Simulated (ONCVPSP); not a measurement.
## neptunium (Np): one change to an ONCV potential, before and after

ONCVPSP 4.0.1 input, shortened (lines: element, Z, core and valence counts, functional; n l f; lmax; l rc ep ncon nbas qcut; lloc lpopt rc5 dvloc0; l nproj debl; icmod fcfact rcfact), BLYP, scalar-relativistic:

```
  Np 93.00   13    5  -106131      upf
    1    0    2.00
    2    0    2.00
    2    1    6.00
    3    0    2.00
    3    1    6.00
    3    2   10.00
    4    0    2.00
    4    1    6.00
    4    2   10.00
    4    3   14.00
    5    0    2.00
    5    1    6.00
    5    2   10.00
    5    3    3.50
    6    0    2.00
    6    1    6.00
    6    2    1.50
    7    0    2.00
    3
    0    1.95    0.00    3    7    5.00
    1    2.50    0.00    5   10    6.00
    2    3.10    0.00    4    9    6.00
    3    1.80    0.00    4    9    9.60
    4    5    1.70   -1.00
    0    2    1.10
    1    2    1.00
    2    2    2.10
    3    2    3.20
    0    0.00    0.00
```

Change: all radii scaled by about 0.95 (s 1.86, p 2.38, d 2.96, f 1.72 bohr); local potential polynomial inside 1.62 bohr (lpopt 5, dvloc0 -1 Ha).

Cutoffs: the cutoffs (Ha) at which the residual kinetic energy of the hardest occupied pseudo-wave falls to 1 and 0.1 mHa per electron; they do not see the model core or the augmentation charge, which bear on the density cutoff. Errors are all-electron minus pseudo energies relative to the spin-unpolarised reference configuration.

**Question.** How do hardness, ghosts and transferability respond?

**Answer.** The potential gets neither clearly harder nor softer (36 Ha and 40 Ha → 37 Ha and 42 Ha); the lowest positive-energy flag moves from s at 33.5 eV to s at 11.4 eV; of the 4 tests that both files solve, the error grows in 3 and shrinks in 0 by more than 15 % and 0.3 meV (median size 19.1 → 23.5 meV); neither file shows a bound ghost. That the errors move this way runs against the usual rule that smaller radii transfer better.

| quantity | base | changed |
| --- | --- | --- |
| cutoff, loose | 36 Ha | 37 Ha |
| cutoff, tight | 40 Ha | 42 Ha |
| loose cutoff by channel | s 11 Ha, p 12 Ha, d 5.1 Ha, f 36 Ha | s 11 Ha, p 13 Ha, d 5.0 Ha, f 37 Ha |
| bound ghosts | none | none |
| GHOST(+) flags under 300 eV | s at 33.5 eV, p at 112.8 eV | s at 11.4 eV, p at 110.3 eV |
| error for 5f4 6s2 6p6 6d1 7s2, meV [ΔE -1.28 eV] | -20 | -24 |
| error for 5f4 6s2 6p6 6d1 7s1, meV [ΔE 5.46 eV] | -19 | -23 |
| error for 5f4 6s2 6p6 6d1 7s0, meV [ΔE 17.79 eV] | -19 | -24 |
| error for 5f3 6s2 6p6 6d1 7s2, meV [ΔE 8.07 eV] | +43 | +40 |

Of two timed runs behind this, the shorter needed 7 s of wall time and the longer 7.7 s, on one thread (processor not recorded).
